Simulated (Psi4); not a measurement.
C$_{2}$H$_{5}$N, charge -1, doublet, geometry from GFN2-xTB (a state made from the parent by changing its charge; the spin is typed, not shown lowest) (a gas-phase anion, which may not be bound at this level).

Psi4 was given this input:
```
memory 2 GB

molecule mol {
-1 2
C     1.069281   -0.359560    0.020874
N    -0.054568    0.367812    0.458481
C    -1.156070    0.242736   -0.362938
H     1.581013    0.069265   -0.888081
H     1.833448   -0.377720    0.817563
H     0.862421   -1.431850   -0.257947
H    -1.284566   -0.701054   -0.942611
H    -2.089610    0.567621    0.114086
}

set {
  basis cc-pvdz
  reference uks
}

energy('cam-b3lyp')
print_variables()
```

What is the computed nuclear repulsion energy (Psi4 1.11 with CAM-B3LYP/cc-pVDZ)?

70.7147 Eh

What is the computed number of basis functions (CAM-B3LYP/cc-pVDZ)?

67

What is the computed total energy (CAM-B3LYP/cc-pVDZ)?

-3640.7984 eV

Give the <S^2> at the level CAM-B3LYP/cc-pVDZ.

0.754

A gas-phase anion may not be bound at this level; its values then depend on the basis.

These values belong to the state on which the SCF converged, which isn't shown to be the lowest.

Roughly what does it cost on one core?

about 11 core-seconds (a rough figure).
